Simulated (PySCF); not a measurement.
**Computed structure and properties of [Ac(NH3)]3+**

System: [Ac(NH3)]3+ (singlet); start: template (C3v). Method: PySCF 2.14.0, RKS PBE0, Ac Stuttgart RSC 1997 with ECP60, N def2-SVP, H def2-SVP; non-relativistic Hamiltonian with scalar-relativistic core potentials where named; density fitting; no spin-orbit coupling.

Input of the relaxation:

```python
mol = gto.M(atom='''
Ac     0.00000    -0.00000    -0.19120
N     -0.00000     0.00000     2.47880
H      0.93916     0.00004     2.87680
H     -0.46961     0.81332     2.87680
H     -0.46955    -0.81335     2.87680''',
    basis={'Ac': 'Stuttgart RSC 1997', 'N': 'def2-SVP', 'H': 'def2-SVP'},
    ecp={'Ac': 'Stuttgart RSC 1997'},
    charge=3, spin=0)
mf = dft.RKS(mol, xc='PBE0')
mf.grids.atom_grid = (50, 194)  # f atoms: unpruned, at least (60, 302)
mf = mf.density_fit()  # fitting sets: Ac AutoAux, N def2-universal-JKFIT, H def2-universal-JKFIT
mf.conv_tol = 1e-08; mf.max_cycle = 55
mf.kernel(dm0)  # dm0: converged density of the start geometry
# quasi-Newton relaxation in Cartesian coordinates to a largest gradient under 0.00045 Eh/bohr, steps kept in the point group
```

Run from Python with OMP_NUM_THREADS=2; the lines above give its settings. Where DIIS fails, smearing, a level shift and second-order steps follow.
It took 34 s on 2 threads of Arm Neoverse V1, on a shared host, from the converged density of the start.

Course of the relaxation:

| step | energy above end (eV) | largest force component within the symmetry (eV/Å) |
| --- | --- | --- |
| 0 | 0.0858 | 2.160 |
| 1 | 0.0278 | 0.894 |
| 2 | 0.0068 | 0.285 |
| 3 | 0.0030 | 0.178 |
| 4 | 0.0001 | 0.032 |
| 5 | 0.0000 | 0.013 |
| 6 | 0.0000 | 0.001 |

Relaxed geometry (C3v):

```xyz
5

Ac    0.0000    0.0000   -0.1306
N     0.0000    0.0000    2.4172
H     0.9351    0.0000    2.8771
H    -0.4676    0.8098    2.8771
H    -0.4675   -0.8098    2.8771
```

```csv
contact,Å
Ac1–N2 (NH3),2.548
```

On the finer grid (75, 302):

| Property | Result |
| --- | --- |
| HOMO | -26.05 eV |
| LUMO | -17.92 eV |
| Dipole about the centre of mass | 4.13 D |
| Set of Mulliken populations of Ac1 outside the core potential | s 4.08, p 12.03, d 10.27, f 0.08 |
| D3(BJ) dispersion energy (not in the energies) | -0.092 eV |

| atom | Mulliken (e) | Löwdin (e) | spin (e) |
| --- | --- | --- | --- |
| Ac1 | 2.53 | 2.41 | 0.00 |
| N2 | -0.39 | 0.02 | 0.00 |
| H3 | 0.29 | 0.19 | 0.00 |
| H4 | 0.29 | 0.19 | 0.00 |
| H5 | 0.29 | 0.19 | 0.00 |

A rough frequency check found all modes real, so this is a minimum.

Taking off one NH3 (charge 0, singlet; the rest: singlet) in vacuum, both parts rigid, costs 4.60 eV; the small basis without counterpoise inflates it. Parting with an electron moved from the ligand to the metal can be far cheaper, even downhill.

Rigid scan of NH3 along the line from its metal:

distance to N2 (Å), energy (eV) and a bar:
```
     2.25      0.510 ##############################
     2.35      0.200 ############
     2.45      0.044 ###
     2.55      0.000 
     2.65      0.034 ##
     2.75      0.122 #######
     2.95      0.391 #######################
```

One start shape was tried, so this needn't be the lowest isomer.
